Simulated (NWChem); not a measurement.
|  | SMILES | formula | geometry optimised at |
|---|---|---|---|
| A | O[Si]1(F)OCO1 | CH3FO3Si | B3LYP/6-31G* (spherical d) |
| B | FC(F)C[SiH3] | C2H6F2Si | PBE0/def2-SVP |
| C | FC[SiH2]CF | C2H6F2Si | PBE0/def2-SVP |
| D | C[Si@H](F)CF | C2H6F2Si | PBE0/def2-SVP |

**Question.** Rank by dipole moment, lowest first, as NWChem gives it at TPSSh/def2-TZVP. Flexible species stand in one conformer each, which need not be the lowest.

**Answer.** A (0.70 D), C (1.45 D), B (2.15 D), D (2.96 D)
